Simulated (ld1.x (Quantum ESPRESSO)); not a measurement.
Pseudopotential generation for Au (Z = 79): TM, PBE, scalar-relativistic.

- Element: gold (Au)
- Generator: ld1.x (Quantum ESPRESSO) 7.5
- Type: norm-conserving Troullier–Martins (Kleinman–Bylander form)
- Functional: PBE
- Relativity: scalar-relativistic
- Frozen core: [Kr] 4d10 4f14
- Valence charge: 19
- Reference configuration: 5s2 5p6 5d10 6s0.5 6p0 (charge +0.5)
- Partial waves: 5s (bound): rc 1.50 bohr; 5p (bound): rc 1.00 bohr; 5d (bound): rc 1.70 bohr
- Local potential: all-electron potential smoothed inside 1.15 bohr (lloc = -1)
- Core correction: a·sin(br)/r model core inside 1.00 bohr

Occupied shells without a wave of their own: 6s. They enter only through the test configuration that unscreens the potential, and ld1.x also counts them in the model core charge.

(1) Does this generation succeed?

Results:

(1) No. ld1.x (Quantum ESPRESSO) 7.5 stopped with "run_pseudo: Errors in PS-KS equation": the pseudo-atom solver did not find the valence states with the expected number of nodes, which is the usual sign of a ghost state. Before that it printed "Warning: n=2, l=0 expected 1 nodes, found 2".

The calculation behind this lasted 1.2 s of wall time on one thread (processor not recorded).
